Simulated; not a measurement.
All-electron atom: Rg0.2+ in [Rn] 5f14 6d(up 5, down 4.8) 7s1 (fractional occupations, a model configuration).

All-electron calculation, scalar-relativistic Kohn-Sham, SCAN, spin-polarised, spherical densities, finite nucleus; open shells are filled with parallel spins first (spin-orbit coupling, left out, can overturn this in heavy ions); meta-GGA in the generalised Kohn-Sham scheme; Fermi nuclear charge, rms radius 6.05 fm (estimated from 0.836 A^(1/3) + 0.57 fm). Program: a radial shooting solver on a logarithmic mesh with Libxc functionals.

Energy parts (hartree):
part                        energy
total                  -45787.9850
kinetic                 60120.8808
electron-nucleus      -121603.2963
Hartree                 16366.2674
exchange-correlation     -671.8369

Orbitals (lengths in bohr, moments of r in powers of bohr; r(max) is where P^2 peaks):
\begin{tabular}{lrrrrrr}
orbital & occ. & eigenvalue (hartree) & <1/r> & <r^4> & r(max) & <r^2> \\ \hline
1s up & 1 & -6896.437 & 182.8 & 6.598e-08 & 0.005400 & 0.0001452 \\
1s down & 1 & -6896.436 & 182.8 & 6.598e-08 & 0.005400 & 0.0001452 \\
2s up & 1 & -1399.134 & 43.19 & 8.070e-06 & 0.03490 & 0.002112 \\
2s down & 1 & -1399.133 & 43.19 & 8.070e-06 & 0.03490 & 0.002112 \\
2p up & 3 & -1057.989 & 31.00 & 9.645e-06 & 0.03223 & 0.002180 \\
2p down & 3 & -1057.988 & 31.00 & 9.645e-06 & 0.03223 & 0.002180 \\
3s up & 1 & -374.5291 & 15.42 & 0.0002868 & 0.1009 & 0.01373 \\
3s down & 1 & -374.5288 & 15.42 & 0.0002868 & 0.1009 & 0.01373 \\
3p up & 3 & -283.1993 & 12.13 & 0.0004211 & 0.1091 & 0.01638 \\
3p down & 3 & -283.1991 & 12.13 & 0.0004211 & 0.1091 & 0.01638 \\
3d up & 5 & -226.4805 & 10.92 & 0.0003402 & 0.09054 & 0.01401 \\
3d down & 5 & -226.4801 & 10.92 & 0.0003402 & 0.09054 & 0.01401 \\
4s up & 1 & -106.5795 & 6.732 & 0.005366 & 0.2238 & 0.06140 \\
4s down & 1 & -106.5790 & 6.732 & 0.005366 & 0.2238 & 0.06140 \\
4p up & 3 & -76.98001 & 5.510 & 0.008626 & 0.2495 & 0.07728 \\
4p down & 3 & -76.97957 & 5.510 & 0.008626 & 0.2495 & 0.07728 \\
4d up & 5 & -55.29831 & 4.927 & 0.01054 & 0.2524 & 0.08351 \\
4d down & 5 & -55.29762 & 4.927 & 0.01054 & 0.2524 & 0.08351 \\
4f up & 7 & -35.05984 & 4.564 & 0.009685 & 0.2133 & 0.07584 \\
4f down & 7 & -35.05902 & 4.564 & 0.009685 & 0.2133 & 0.07584 \\
5s down & 1 & -27.24591 & 3.171 & 0.07889 & 0.4471 & 0.2388 \\
5s up & 1 & -27.24511 & 3.171 & 0.07888 & 0.4471 & 0.2388 \\
5p down & 3 & -17.47935 & 2.610 & 0.1419 & 0.5113 & 0.3180 \\
5p up & 3 & -17.47833 & 2.610 & 0.1419 & 0.5113 & 0.3180 \\
5d up & 5 & -9.60739 & 2.231 & 0.2453 & 0.5618 & 0.4094 \\
5d down & 5 & -9.60729 & 2.231 & 0.2455 & 0.5618 & 0.4095 \\
6s down & 1 & -4.67097 & 1.426 & 1.457 & 0.8939 & 1.017 \\
6s up & 1 & -4.66618 & 1.428 & 1.448 & 0.8938 & 1.015 \\
5f up & 7 & -2.40816 & 1.781 & 0.6539 & 0.6243 & 0.6202 \\
5f down & 7 & -2.40581 & 1.782 & 0.6541 & 0.6242 & 0.6201 \\
6p down & 3 & -2.14156 & 1.087 & 3.865 & 1.087 & 1.622 \\
6p up & 3 & -2.13422 & 1.088 & 3.852 & 1.086 & 1.620 \\
7s up & 1 & -0.38390 & 0.4958 & 84.24 & 2.168 & 7.354 \\
6d up & 5 & -0.31359 & 0.7037 & 30.15 & 1.444 & 4.017 \\
6d down & 4.8 & -0.30390 & 0.7137 & 28.15 & 1.432 & 3.890 \\
\end{tabular}

The highest occupied level is 6d down at -8.269 eV. Summed over all electrons, <r^2> = 75.79 bohr^2, which gives a Langevin (diamagnetic) susceptibility term of -60 x 10^-6 cm^3/mol. Spin moment in Bohr magnetons: 1.2. The electron density at the nucleus is 3.695e+07 e/bohr^3 (large components only). The spin density at the nucleus is 1476 e/bohr^3 (1s 5, 2s 2, 3s 3, 4s 2, 5s 7, 6s 33, 7s 1423). The density falls to 0.001 e/bohr^3 at r = 4.27 bohr.

Empty levels of this run are not shown, since the potential may be unsettled where no density lies.

The run behind this took 0.43 s (wall time) on one thread (processor not recorded).
